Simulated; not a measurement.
Fr55+, 32 electrons, occupied as [Ar] 3d10 4s2 4p2. All-electron calculation, Dirac Kohn-Sham, PBE, spin-unpolarised, spherical densities, finite nucleus; open shells fill j = l - 1/2 first; Fermi nuclear charge, rms radius 5.6951 fm. Program: a radial shooting solver on a logarithmic mesh with Libxc functionals.

Normalised radial functions P(r) = r R(r) (large component), r in bohr:

```
   r/bohr * 4s1/2, o 4p1/2 (the largest magnitude, 2.17, reaches the edge; | marks zero, & curves that meet)
 0.001046                             |o  *
 0.001179                             |o  *
 0.001329                             |o  *
 0.001499                             |o   *
  0.00169                             |o   *
 0.001905                             |o   *
 0.002131                             |o    *
 0.002403                             |o    *
 0.002709                             | o   *
 0.003055                             | o    *
 0.003444                             | o    *
 0.003883                             | o    *
 0.004378                             |  o    *
 0.004897                             |  o    *
 0.005521                             |  o    *
 0.006225                             |   o   *
 0.007019                             |   o   *
 0.007914                             |    o *
 0.008923                             |     o*
  0.01006                             |     &
  0.01125                             |    * o
  0.01269                             |   *   o
  0.01431                             |  *     o
  0.01613                             |*        o
  0.01819                            *|         o
   0.0205                          *  |          o
  0.02312                        *    |           o
  0.02586                      *      |           o
  0.02916                    *        |           o
  0.03287                  *          |          o
  0.03706                 *           |         o
  0.04179                 *           |       o
  0.04712                  *          |     o
  0.05312                    *        |  o
  0.05942                       *    o|
    0.067                        o  * |
  0.07554                    o        |  *
  0.08517                o            |       *
  0.09603             o               |            *
   0.1083            o                |               *
   0.1221             o               |                *
   0.1365                o            |              *
    0.154                      o      |          *
   0.1736                             o   *
   0.1957                        *    |       o
   0.2207               *             |               o
   0.2488        *                    |                     o
   0.2805   *                         |                         o
   0.3138  *                          |                          o
   0.3538    *                        |                       o
   0.3989        *                    |                   o
   0.4497              *              |              o
   0.5071                   *         |        o
   0.5717                        *    |    o
   0.6446                          *  |  o
    0.721                            *|o
   0.8129                             &
   0.9166                             &
    1.033                             &
```

4s1/2: eigenvalue -3662.9 eV, 3 radial nodes at r = 0.0170, 0.0696, 0.183 bohr, <r> = 0.312 bohr, 90 % of the charge inside 0.442 bohr. 4p1/2: eigenvalue -3532.7 eV, 2 radial nodes at r = 0.0578, 0.174 bohr, <r> = 0.307 bohr, 90 % of the charge inside 0.439 bohr.

The run behind this needed 0.13 s of wall time on one thread (processor not recorded).
